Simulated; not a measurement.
Total energies of CH6GaSSb (`[SH][GaH][CH2][SbH2]`).

```xyz
10

S     1.388    0.541   -2.257
Ga   -0.334    0.434   -0.874
C     0.071    0.832    0.988
Sb    0.369   -1.119    1.911
H     0.712    0.074   -3.318
H    -1.719   -0.031   -1.424
H     0.987    1.405    1.130
H    -0.745    1.309    1.531
H    -1.300   -1.500    1.901
H     0.571   -1.944    0.413
```

Total charge 0; spin multiplicity 1. Correlated methods include outer-core shells of Ga, Sb, which these sets cover unevenly. Scalar relativity is left out up to krypton. Sb: def2 effective core potential. The structure was optimised at the PBE0-D4/def2-TZVP level. It is one conformer, not always the lowest. Basis def2-TZVPP, the Gaussian-basis code of the program.

RPA on PBE orbitals: Hartree–Fock energy of these orbitals -2601.37417 Eh, correlation -1.48197 Eh (frozen core).

```
             functional  energy without D4 (Eh)  D4 term (kJ/mol)
            LDA (SPW92)             -2599.89365                 –
                    PBE             -2604.53189             -28.7
                   PBE0             -2604.62560             -24.7
                  B3LYP             -2605.21838             -46.9
                r2SCAN0             -2605.03018              -8.3
HSE06 (plane-wave form)             -2604.61298             -23.5
                  BHLYP             -2604.93735             -42.7
              CAM-B3LYP             -2605.15217             -25.9
                ωB97X-V             -2604.79618                 –
               PBE-QIDH             -2604.00019                 –
```

Give the same for revPBE, BLYP, r2SCAN, B97M-V, r2SCANh, LC-ωPBE, ωB97M-V, B2PLYP. (An estimate is asked.)

Computed: 
```
functional  energy without D4 (Eh)  D4 term (kJ/mol)
    revPBE             -2604.88329             -70.6
      BLYP             -2605.04610             -60.4
    r2SCAN             -2605.09576              -6.7
    B97M-V             -2604.59811                 –
   r2SCANh             -2605.06884              -7.4
   LC-ωPBE             -2604.70693                 –
   ωB97M-V             -2604.86403                 –
    B2PLYP             -2604.31927                 –
```

B3LYP takes the VWN-RPA correlation (the form of Gaussian; ORCA's B3LYP/G). HSE06 is the plane-wave form, built on full-range PBE exchange. The double hybrids freeze the cores in their second-order part.

LC-ωPBE has ω = 0.4 bohr⁻¹.

Wall-clock times of runs on this molecule (10 atoms): LC-wPBE/def2-TZVPP single point, 4.4 s; PBE0-D4/def2-TZVPP single point, 6 s; wB97X-V/def2-TZVPP single point, 14 s; wB97M-V/def2-TZVPP single point, 21 s; PBE0-D4/def2-TZVP relaxation, 2.9 min; PBE0-D4/def2-TZVP vibrational analysis, 4.4 min. They ran on 4 threads of Arm Neoverse V1. The hosts were shared with other jobs. The program was a development build.
